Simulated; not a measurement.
Reactions of C₂H₉NSSi (`CC(N)([SiH3])S`).

Computed with an electronic-structure code on PBE0-D4/def2-TZVP structures; ΔE is electronic, products minus reactants. CBS: MP2 limit from def2 TZ/QZ plus the TZ coupled-cluster correction, frozen cores. This one scheme is used for every species. Functionals use def2-TZVPP. B3LYP here is the variant with VWN-RPA as its local correlation; programs differ in this. Triplets are unrestricted, without spin–orbit coupling. def2 core potentials past Kr. For In outer-core shells are correlated without core-valence functions, which leaves a few kJ/mol of doubt a bond. Each species was taken in one conformer, which may not be the lowest.

```
                                                                      reaction  B3LYP-D4 (eV)  PBE-D4 (eV)  MP2/CBS(def2) (eV)  B2PLYP (eV)  CCSD(T)/CBS(def2) (eV)
`CC(N)([SiH3])S` + `[OH][In]([Cl])[Cl]` → `[SiH3][O][In]([Cl])[Cl]` + `CC(N)S`          -1.02        -0.80               -1.03        -1.10                   -1.06
                                             `CC(N)([SiH3])S` → `CN(C)[SiH2]S`          -1.37        -1.26               -1.33        -1.40                   -1.33
                          `CC(N)([SiH3])S` → `[CH2]` (triplet) + `NC([SiH3])S`           4.58         4.74                4.84         4.53                    4.67
                                             `CC(N)([SiH3])S` → `CNC([SiH3])S`           0.41         0.43                0.49         0.41                    0.45
                               `CC(N)([SiH3])S` + CH₄ → `CC(C)([SiH3])S` + NH₃          -0.09        -0.08               -0.23        -0.12                   -0.20
                                               `CC(N)([SiH3])S` → `CNCS[SiH3]`          -0.36        -0.36               -0.27        -0.38                   -0.29
```

Largest T1 diagnostic: 0.014, for `[OH][In]([Cl])[Cl]`.

Wall times of runs on species here (3 to 15 atoms): PBE-D4/def2-TZVPP single point (12 runs), 0.3 to 4.4 s each on 2 to 4 threads, plus one NVIDIA H100 GPU for one of the runs; CCSD(T)/def2-TZVPP single point (12 runs), 0.55 s to 16 min each on 2 to 4 threads, plus one NVIDIA H100 GPU for one of the runs. They ran on various AMD EPYC, Arm Neoverse and Intel Xeon processors (where recorded). Some hosts and some GPUs were shared, and the program was a development build.
